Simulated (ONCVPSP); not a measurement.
**Plane-wave convergence, ONCV potential for Tm (Z = 69)**

ONCVPSP 4.0.1 input, shortened (lines: element, Z, core and valence counts, functional; n l f; lmax; l rc ep ncon nbas qcut; lloc lpopt rc5 dvloc0; l nproj debl; icmod fcfact rcfact), LDA (Perdew-Zunger), fully relativistic:

```
  Tm 69.00   10    4        3      upf
    1    0    2.00
    2    0    2.00
    2    1    6.00
    3    0    2.00
    3    1    6.00
    3    2   10.00
    4    0    2.00
    4    1    6.00
    4    2   10.00
    4    3   12.00
    5    0    2.00
    5    1    6.00
    5    2    1.00
    6    0    0.50
    3
    0    2.15    0.00    4    7    4.30
    1    1.65    0.00    4    8    5.10
    2    3.10    0.00    4    9    4.90
    3    2.80    0.42    5   10    3.70
    4    5    1.10    0.00
    0    2    2.80
    1    2    3.90
    2    2    1.50
    3    1    1.60
    3    3.00    1.20
```

Open shells are filled in proportion to 2j + 1.

For each optimised wave give the share of its norm inside rc, the residual kinetic energy above qcut (Ha) and the cutoffs (Ha) for errors of 10, 1, 0.1 and 0.01 mHa per electron.

```json
{"wave": "5s", "norm inside rc": "0.975", "residual KE": "1.5e-04", "10 mHa": "3.5", "1 mHa": "5.1", "0.1 mHa": "13.0", "0.01 mHa": "27.0"}
{"wave": "6s", "norm inside rc": "0.120", "residual KE": "4.8e-04", "10 mHa": "3.2", "1 mHa": "7.9", "0.1 mHa": "19.8", "0.01 mHa": "35.5"}
{"wave": "5p j=3/2", "norm inside rc": "0.687", "residual KE": "1.8e-03", "10 mHa": "6.0", "1 mHa": "22.2", "0.1 mHa": "70.0", "0.01 mHa": "82.9"}
{"wave": "p projector 2 j=3/2", "norm inside rc": "0.066", "residual KE": "4.0e-03", "10 mHa": "8.4", "1 mHa": "17.8", "0.1 mHa": "76.0", "0.01 mHa": "94.7"}
{"wave": "5p j=1/2", "norm inside rc": "0.763", "residual KE": "1.0e-03", "10 mHa": "7.0", "1 mHa": "13.2", "0.1 mHa": "68.0", "0.01 mHa": "81.2"}
{"wave": "p projector 2 j=1/2", "norm inside rc": "0.077", "residual KE": "3.0e-03", "10 mHa": "8.6", "1 mHa": "17.5", "0.1 mHa": "80.1", "0.01 mHa": "97.5"}
{"wave": "5d j=5/2", "norm inside rc": "0.784", "residual KE": "4.6e-07", "10 mHa": "6.1", "1 mHa": "8.0", "0.1 mHa": "9.4", "0.01 mHa": "10.7"}
{"wave": "d projector 2 j=5/2", "norm inside rc": "0.290", "residual KE": "5.2e-06", "10 mHa": "7.4", "1 mHa": "9.2", "0.1 mHa": "10.7", "0.01 mHa": "11.9"}
{"wave": "5d j=3/2", "norm inside rc": "0.804", "residual KE": "5.8e-07", "10 mHa": "6.2", "1 mHa": "8.1", "0.1 mHa": "9.5", "0.01 mHa": "10.8"}
{"wave": "d projector 2 j=3/2", "norm inside rc": "0.297", "residual KE": "7.3e-06", "10 mHa": "7.6", "1 mHa": "9.3", "0.1 mHa": "10.8", "0.01 mHa": "12.0"}
{"wave": "f projector 1 j=7/2", "norm inside rc": "0.192", "residual KE": "8.1e-04", "10 mHa": "3.9", "1 mHa": "6.7", "0.1 mHa": "32.9", "0.01 mHa": "51.7"}
{"wave": "f projector 1 j=5/2", "norm inside rc": "0.121", "residual KE": "5.9e-04", "10 mHa": "2.9", "1 mHa": "6.1", "0.1 mHa": "30.4", "0.01 mHa": "51.3"}
```

The occupied waves need 22 Ha and 70 Ha for 1 and 0.1 mHa. Note: ghosts flagged at negative energy: s at -20.3 eV (a further GHOST(-) flag falls on a real empty level of the atom); GHOST(+) flagged for d5/2 at 150.2 eV, p3/2 at 189.4 eV, p1/2 at 231.0 eV. A true bound ghost makes a file unfit for plane-wave use.

Timing: the ONCVPSP run behind this took 9.5 s of wall time on one thread (processor not recorded).
